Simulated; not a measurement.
Relaxation of a periodic cell of 36 atoms, H4CO (contents 6 CH3OH, density as packed 0.61 g/cm³ with natural masses), to a largest force component of 0.3 eV/Å in at most 15 steps.

These are results of an electronic-structure code, DFT PBE-D3(BJ), scalar-relativistic, plane waves, PAW, not measurements. Settings: accuracy low, cutoff 420 eV, k mesh 1x1x1, fermi-dirac smearing 0.05 eV, no spin polarisation.

```xyz
36
Lattice="8.0548 0.0000 0.0000 0.0000 8.0548 0.0000 0.0000 0.0000 8.0548" Properties=species:S:1:pos:R:3
C 1.063 3.776 5.849
O 0.483 2.479 5.908
H 0.993 4.189 6.855
H 0.536 2.096 5.018
H 2.120 3.746 5.557
H 0.526 4.442 5.162
C 3.035 5.652 8.125
O 3.598 6.237 6.957
H 2.700 6.479 8.750
H 3.902 5.513 6.388
H 2.171 5.016 7.897
H 3.767 5.062 8.690
C 8.062 7.925 2.271
O 8.103 6.535 2.572
H 8.189 8.008 1.192
H 7.992 6.442 3.531
H 7.103 8.382 2.545
H 8.871 8.481 2.760
C 6.044 5.278 4.632
O 5.880 3.866 4.573
H 5.041 5.699 4.699
H 6.765 3.474 4.513
H 6.614 5.594 5.514
H 6.530 5.679 3.735
C 5.256 1.874 0.882
O 4.519 0.702 1.212
H 4.525 2.611 0.551
H 5.156 0.033 1.509
H 5.797 2.282 1.745
H 5.969 1.701 0.067
C 2.312 7.697 4.752
O 3.594 7.131 4.508
H 1.900 7.162 5.608
H 3.976 7.597 3.747
H 2.368 8.763 5.002
H 1.631 7.569 3.902
```

Task: Where does it end, and by what steps?

Result: The run ended unconverged. The force dipped under the threshold on the way, but the program's further checks kept it going. Limits of this set-up: coarse k mesh, low accuracy level. After 14 steps the energy has fallen by 1.711 eV; H22 moved furthest, 1.85 Å.

```json
{"step": "0", "energy less start (eV)": "0.0000", "largest force component (eV/Å)": "0.407", "accepted": "yes"}
{"step": "1", "energy less start (eV)": "-0.3656", "largest force component (eV/Å)": "0.555", "accepted": "yes"}
{"step": "2", "energy less start (eV)": "-0.5738", "largest force component (eV/Å)": "1.195", "accepted": "yes"}
{"step": "3", "energy less start (eV)": "-0.7866", "largest force component (eV/Å)": "0.906", "accepted": "yes"}
{"step": "4", "energy less start (eV)": "-0.9418", "largest force component (eV/Å)": "0.564", "accepted": "yes"}
{"step": "5", "energy less start (eV)": "-1.0796", "largest force component (eV/Å)": "0.406", "accepted": "yes"}
{"step": "6", "energy less start (eV)": "-1.1672", "largest force component (eV/Å)": "0.398", "accepted": "yes"}
{"step": "7", "energy less start (eV)": "-1.2441", "largest force component (eV/Å)": "0.339", "accepted": "yes"}
{"step": "8", "energy less start (eV)": "-1.3206", "largest force component (eV/Å)": "0.277", "accepted": "yes"}
{"step": "9", "energy less start (eV)": "-1.4070", "largest force component (eV/Å)": "0.299", "accepted": "yes"}
{"step": "10", "energy less start (eV)": "-1.4943", "largest force component (eV/Å)": "0.377", "accepted": "yes"}
{"step": "11", "energy less start (eV)": "-1.5597", "largest force component (eV/Å)": "0.358", "accepted": "yes"}
{"step": "12", "energy less start (eV)": "-1.6057", "largest force component (eV/Å)": "0.596", "accepted": "yes"}
{"step": "13", "energy less start (eV)": "-1.6672", "largest force component (eV/Å)": "0.446", "accepted": "yes"}
{"step": "14", "energy less start (eV)": "-1.7115", "largest force component (eV/Å)": "0.441", "accepted": "yes"}
```

```xyz
36
Lattice="8.0548 0.0000 0.0000 0.0000 8.0548 0.0000 0.0000 0.0000 8.0548" Properties=species:S:1:pos:R:3
C 1.090 3.874 5.723
O -0.086 3.079 5.994
H 1.072 4.715 6.434
H -0.100 2.337 5.369
H 2.012 3.294 5.881
H 1.087 4.270 4.690
C 3.384 5.236 8.649
O 4.041 6.140 7.744
H 2.554 5.779 9.128
H 4.707 5.626 7.221
H 2.967 4.363 8.110
H 4.075 4.876 9.434
C 7.941 7.660 1.977
O 8.529 6.396 2.315
H 7.528 7.561 0.958
H 8.923 6.473 3.209
H 7.112 7.921 2.660
H 8.696 8.476 1.964
C 5.882 5.316 4.827
O 5.615 4.638 6.076
H 5.011 5.927 4.571
H 6.385 4.044 6.229
H 6.765 5.981 4.913
H 6.066 4.588 4.015
C 4.649 1.470 0.643
O 3.750 0.424 1.029
H 4.196 2.431 0.932
H 3.958 -0.389 0.494
H 5.632 1.381 1.147
H 4.812 1.476 -0.446
C 2.988 8.390 4.532
O 3.820 7.654 3.654
H 3.089 7.954 5.538
H 3.751 8.012 2.731
H 3.272 9.459 4.590
H 1.917 8.337 4.243
```

Time of the run: 50 s on 1 thread of Arm Neoverse V1 (shared host), peak memory 0.45 GiB.
